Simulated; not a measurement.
Reaction (redistribution): `CN([SiH3])[SiH](O)O` + `BB` → `CN([SiH3])[SiH2]O` + `BBO`

Isolated molecules relaxed with PBE0-D4/def2-TZVP; ΔE leaves out vibrations. CBS: MP2 limit from def2 TZ/QZ plus the TZ coupled-cluster correction, frozen cores. DFT in def2-TZVPP. B3LYP here is the variant with VWN-RPA as its local correlation; programs differ in this. One conformer a species, not always the lowest.

```
             level  ΔE (kJ/mol)  difference from CCSD(T)/CBS
            PBE-D4        -13.1                         -7.1
         r2SCAN-D4         -0.5                          5.5
           PBE0-D4         -9.4                         -3.4
           ωB97X-V         -6.9                         -0.9
            B2PLYP         -9.7                         -3.7
               PBE        -15.8                         -9.8
            r2SCAN         -1.3                          4.7
             B3LYP        -11.5                         -5.5
     HF/def2-TZVPP         -3.2                          2.8
CCSD(T)/def2-TZVPP         -8.9                         -2.9
     HF/def2-QZVPP         -2.5                          3.5
    MP2/def2-QZVPP         -6.2                         -0.2
SCS-MP2/def2-QZVPP         -7.8                         -1.8
      HF/CBS(def2)         -2.4                          3.6
     MP2/CBS(def2)         -5.2                          0.8
    CCSD/CBS(def2)         -4.5                          1.5
       CCSD(T)/CBS         -6.0                            0
```

Largest T1 diagnostic among the species: 0.013.

From PBE to PBE0 (25 % exact exchange), in def2-TZVPP and without D4, ΔE moves by +4.0 kJ/mol. In def2-TZVPP, CCSD(T) changes the Hartree–Fock value by −5.7 kJ/mol (the triples alone add −1.5 kJ/mol) and MP2 changes it by −4.9 kJ/mol.

CCSD(T)/CBS has its own doubt, a few kJ/mol and more with outer-core shells, so smaller differences from it don't rank the levels.

Wall-clock times of runs on species here (6 to 15 atoms): PBE0-D4/def2-TZVPP single point (4 runs), 0.75 to 10 s each on 2 threads, plus one NVIDIA H100 GPU for 2 of the runs; PBE0-D4/def2-TZVP relaxation (4 runs), 2.6 s to 1.9 min each on 2 threads, plus one NVIDIA H100 GPU for 2 of the runs. They ran on various AMD EPYC and Arm Neoverse processors. The hosts and some GPUs were shared, and the program was a development build.
